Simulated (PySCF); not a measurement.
This PySCF input asks for the NMR shieldings of `F[C@@H]1C[C@H]1[SiH2][GeH2][CH2][SiH3]`, C₄H₁₃FGeSi₂; the geometry comes from GFN2-xTB.

```python
import basis_set_exchange as bse
import numpy as np
from pyscf import gto, dft
from pyscf.prop import nmr

atoms = """
F    -3.918798   -0.327924    1.649280
C    -2.833319    0.040167    0.908338
C    -3.042508    0.373720   -0.525268
C    -2.337760   -0.903666   -0.138111
Si   -0.482402   -1.095616   -0.411257
Ge    0.640564    0.901326    0.084625
C     2.554271    0.897828   -0.412854
Si    3.579178   -0.381530    0.541915
H    -2.145312    0.612576    1.521748
H    -2.462593    1.184603   -0.943490
H    -4.048138    0.303507   -0.912055
H    -2.935829   -1.800402   -0.246597
H    -0.015232   -2.201813    0.431945
H    -0.284040   -1.471862   -1.817709
H     0.026893    2.125473   -0.582168
H     0.567510    1.297238    1.545325
H     2.968311    1.893032   -0.249570
H     2.633518    0.700020   -1.482464
H     3.566589   -0.057723    1.970292
H     3.002425   -1.714588    0.332909
H     4.957752   -0.357423    0.044101
"""
names = dict.fromkeys(["F", "C", "Si", "Ge", "H"], "pcSseg-1")
basis = {el: gto.basis.parse(bse.get_basis(n, elements=[el], fmt="nwchem")) for el, n in names.items()}
mol = gto.M(atom=atoms, basis=basis, charge=0, verbose=0)
mf = dft.RKS(mol, xc="PBE0")
mf.grids.level = 2
mf.grids.alignment = dft.numint.BLKSIZE   # the property module wants whole blocks of grid points
mf.conv_tol = 1e-9
mf.kernel()

calc = nmr.RKS(mf)   # GIAO
C = mf.mo_coeff
Co = C[:, mf.mo_occ > 0]
resp = mf.gen_response(singlet=True, hermi=2)
def vind(x):   # induced exchange potential for any number of trial vectors
    d = np.einsum("pi,xij,qj->xpq", C, 2 * x.reshape(-1, C.shape[1], Co.shape[1]), Co, optimize=True)
    return np.einsum("xpq,pi,qj->xij", resp(d - d.transpose(0, 2, 1)), C, Co, optimize=True).ravel()
mo1, _ = nmr.rhf.solve_mo1(calc, with_cphf=vind)
sigma = calc.kernel(mo1)
for i, s in enumerate(sigma):   # ppm
    w = np.linalg.eigvalsh((s + s.T) / 2)
    print("%2d %-2s iso %8.1f  s11 %8.1f  s22 %8.1f  s33 %8.1f" % (i, mol.atom_pure_symbol(i), w.mean(), *w))
```

Question: What does it print?

Answer: 
```
 0 F  iso    399.1  s11    343.3  s22    393.5  s33    460.4
 1 C  iso    111.8  s11     53.4  s22     82.5  s33    199.3
 2 C  iso    175.9  s11    147.8  s22    166.3  s33    213.7
 3 C  iso    185.9  s11    151.2  s22    182.4  s33    224.2
 4 Si iso    416.0  s11    377.6  s22    406.6  s33    463.8
 5 Ge iso   1595.5  s11   1526.6  s22   1540.5  s33   1719.3
 6 C  iso    201.0  s11    191.8  s22    202.1  s33    209.2
 7 Si iso    419.0  s11    392.1  s22    397.9  s33    467.1
 8 H  iso     27.4  s11     20.1  s22     27.8  s33     34.3
 9 H  iso     31.2  s11     23.7  s22     30.7  s33     39.3
10 H  iso     30.5  s11     24.6  s22     26.9  s33     40.0
11 H  iso     31.1  s11     23.9  s22     28.2  s33     41.1
12 H  iso     27.1  s11     22.4  s22     26.5  s33     32.6
13 H  iso     27.5  s11     23.0  s22     26.5  s33     33.2
14 H  iso     27.9  s11     19.9  s22     24.9  s33     38.9
15 H  iso     28.2  s11     20.9  s22     24.8  s33     38.8
16 H  iso     31.6  s11     25.0  s22     28.8  s33     41.0
17 H  iso     31.9  s11     25.7  s22     29.6  s33     40.4
18 H  iso     27.8  s11     24.1  s22     26.2  s33     33.1
19 H  iso     27.9  s11     23.2  s22     28.1  s33     32.2
20 H  iso     27.5  s11     23.6  s22     24.8  s33     34.2
```

These numbers come from an equivalent density-fitted implementation of the same equations, which agrees with the script to about 0.01 ppm for H and up to a few tenths of a ppm for heavy atoms, so last digits may differ.

Relativistic effects, spin–orbit coupling among them, are left out; they matter for Ge and for the light atoms bonded to it.

Size and cost of the density-fitted run: 239 basis functions, 69 s wall time on 1 thread of an Arm Neoverse V1, shared host; peak memory 1.1 GiB.
